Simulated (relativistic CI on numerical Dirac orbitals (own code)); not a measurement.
## Lv88+: sensitivity of the levels to the model

Base calculation: Dirac-Coulomb-Breit CI, KLI orbitals optimised for each configuration, a model potential for QED, unscaled Slater integrals.

Configuration list (outside the closed core [Ne] 3s2): 3p⁶3d¹⁰, 3p⁶3d⁹4s, 3p⁶3d⁹4p, 3p⁶3d⁹4d, 3p⁵3d¹⁰4s, 3p⁶3d⁸4s², 3p⁶3d⁹4f, 3p⁶3d⁸4s4p, 3p⁵3d¹⁰4p, 3p⁶3d⁸4s4d, 3p⁶3d⁹5s, 3p⁶3d⁸4p², 3p⁵3d⁹4s², 3p⁵3d¹⁰4d, 3p⁶3d⁹5p, 3p⁶3d⁸4p4d. Levels of other configurations are missing.

The lowest level and the first level of each name with at least 55 % of one term (blank where a level has no safe partner in the second run):

| Level | Base (eV) | Shift (eV) |
| --- | --- | --- |
| 3p⁶3d¹⁰ ¹S0 | 0.00 | 0.00 |
| 3p⁶3d⁹4s ³D3 | 4145.48 | +1632.57 |
| 3p⁶3d⁹4s ¹D2 | 4149.88 |  |
| 3p⁶3d⁹4s ³D1 | 4705.22 | +1072.83 |
| 3p⁶3d⁹4s ³D2 | 4707.31 |  |
| 3p⁶3d⁹4p ³F°2 | 4915.65 | +1016.65 |
| 3p⁵3d¹⁰4s ³P°2 | 5420.73 | +995.87 |
| 3p⁵3d¹⁰4s ¹P°1 | 5427.44 |  |
| 3p⁶3d⁹4p ³F°4 | 5585.25 | +347.04 |
| 3p⁶3d⁹4p ³D°3 | 5595.29 |  |
| 3p⁶3d⁹4p ¹P°1 | 5595.31 | +347.21 |
| 3p⁶3d⁹4d ¹P1 | 6087.01 | +104.89 |
| 3p⁶3d⁹4d ³G5 | 6089.71 | +101.35 |
| 3p⁶3d⁹4d ³D3 | 6098.16 | +96.86 |

At this charge energies of transitions that change n are usually good to better than 1 %, and those within a shell (Δn = 0) to a few per cent.

(1) One thing was changed in a second run, which moved the levels as shown. Which?
A. Breit term removed
B. non-relativistic limit
C. configuration mixing switched off
D. QED terms removed

Answers

(1) B. Non-relativistic limit. Without relativity the fine structure collapses and s electrons lose their extra binding.

LS names give the leading component of a level, which can be under half, so a name can repeat, a term be missing and a line seem to break the LS rules.

Of two timed runs behind this, the shorter needed 0.35 s of wall time and the longer 0.76 s, on one thread (processor not recorded).
